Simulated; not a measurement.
Trial structure: SiGeF4, start arrangement: two intended bridges, folded.

```xyz
6

Si    -0.1726    -0.2262    -1.1700
Ge    -0.1726    -0.2262     1.1400
F     -0.1726    -0.2262    -2.8500
F     -0.1726    -0.2262     2.9100
F      1.2267    -0.2262    -0.0150
F     -0.5364     1.1311    -0.0150
```
Charge 0, spin multiplicity 1.

**Question.** What does the optimisation end at, by PBE-D3(BJ)/def2-TZVP, restricted?

**Answer.** After 16 energy evaluations the energy has fallen by 106.1 kcal/mol and the atoms keep the intended doubly bridged network, which is three-dimensional, 6 bonds (2 F with 1 neighbour, 2 F with 2 neighbours, 1 Ge with 3 neighbours, 1 Si with 3 neighbours). Against the start: the six Si–F and Ge–F bonds are the same, and Si1–Ge2 opens beyond bonding distance (2.31 → 3.08 Å). The end point (Cs): minimum.

Final geometry:
```xyz
6

Si    -0.2834    -0.3687    -1.5297
Ge    -0.3971    -0.5167     1.5447
F      0.7069     0.9198    -1.5931
F      0.6655     0.8659     1.7911
F      0.6067    -1.1823    -0.1065
F     -1.2986     0.2821    -0.1064
```

Another start of this set ends 17.7 kcal/mol lower at this level ([F][Ge][Si](F)(F)F; Cs). Bonds are judged by distance (1.2 times the sum of covalent radii, 1.32 for bridging hydrogen, 1.5 where pieces are held stiffly; atoms across a flat four-ring of two O, N, S or halogen bridges, and doubly bridged s-block atoms, are not joined).

The first relaxation and Hessian took roughly 5 core-minutes.
